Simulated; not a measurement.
All-electron atom: the lutetium ion Lu+ in [Kr] 4d10 4f14 5s1.5 5p6 6s2 5f0.5 (fractional occupations, a model configuration). Method: Dirac Kohn-Sham, LDA (Slater exchange, Perdew-Wang correlation), spin-unpolarised, spherical densities, finite nucleus; open shells fill j = l - 1/2 first; Fermi nuclear charge, rms radius 5.37 fm; computed with a radial shooting solver on a logarithmic mesh with Libxc functionals.

Unscreened Slater integrals over Kohn-Sham orbitals (cm^-1). Large and small components are both included. Empty in this configuration: 5f7/2.

F0(5f5/2,5f5/2): 21597
F2(5f5/2,5f5/2): 11398
F4(5f5/2,5f5/2): 7445.9
F0(5f5/2,6s1/2): 27604
G3(5f5/2,6s1/2): 2391.5
F0(5f5/2,4f7/2): 28061
F2(5f5/2,4f7/2): 640.13
F4(5f5/2,4f7/2): 124.90
G2(5f5/2,4f7/2): 105.39
G4(5f5/2,4f7/2): 72.321
G6(5f5/2,4f7/2): 53.449
F0(5f5/2,4f5/2): 28063
F2(5f5/2,4f5/2): 619.09
F4(5f5/2,4f5/2): 120.58
G0(5f5/2,4f5/2): 123.37
G2(5f5/2,4f5/2): 104.66
G4(5f5/2,4f5/2): 71.630
F0(5f5/2,5f7/2): 21582
F2(5f5/2,5f7/2): 11395
F4(5f5/2,5f7/2): 7445.5
G2(5f5/2,5f7/2): 11395
G4(5f5/2,5f7/2): 7445.4
G6(5f5/2,5f7/2): 5453.9
F0(6s1/2,6s1/2): 64495
F0(6s1/2,4f7/2): 84137
G3(6s1/2,4f7/2): 3159.5
F0(6s1/2,4f5/2): 84236
G3(6s1/2,4f5/2): 3070.8
F0(6s1/2,5f7/2): 27556
G3(6s1/2,5f7/2): 2363.0
F0(4f7/2,4f7/2): 285400
F2(4f7/2,4f7/2): 133760
F4(4f7/2,4f7/2): 83553
F6(4f7/2,4f7/2): 60007
F0(4f7/2,4f5/2): 288000
F2(4f7/2,4f5/2): 135110
F4(4f7/2,4f5/2): 84422
G2(4f7/2,4f5/2): 134680
G4(4f7/2,4f5/2): 84169
G6(4f7/2,4f5/2): 60460
F0(4f7/2,5f7/2): 28019
F2(4f7/2,5f7/2): 644.67
F4(4f7/2,5f7/2): 130.10
F6(4f7/2,5f7/2): 70.985
G0(4f7/2,5f7/2): 136.51
G2(4f7/2,5f7/2): 115.06
G4(4f7/2,5f7/2): 78.587
G6(4f7/2,5f7/2): 58.002
F0(4f5/2,4f5/2): 290660
F2(4f5/2,4f5/2): 136510
F4(4f5/2,4f5/2): 85332
F0(4f5/2,5f7/2): 28022
F2(4f5/2,5f7/2): 623.99
F4(4f5/2,5f7/2): 125.97
G2(4f5/2,5f7/2): 113.91
G4(4f5/2,5f7/2): 77.621
G6(4f5/2,5f7/2): 57.263
F0(5f7/2,5f7/2): 21568
F2(5f7/2,5f7/2): 11393
F4(5f7/2,5f7/2): 7445.1
F6(5f7/2,5f7/2): 5454.1

Cost: the run behind this took 0.14 s on one thread (processor not recorded).
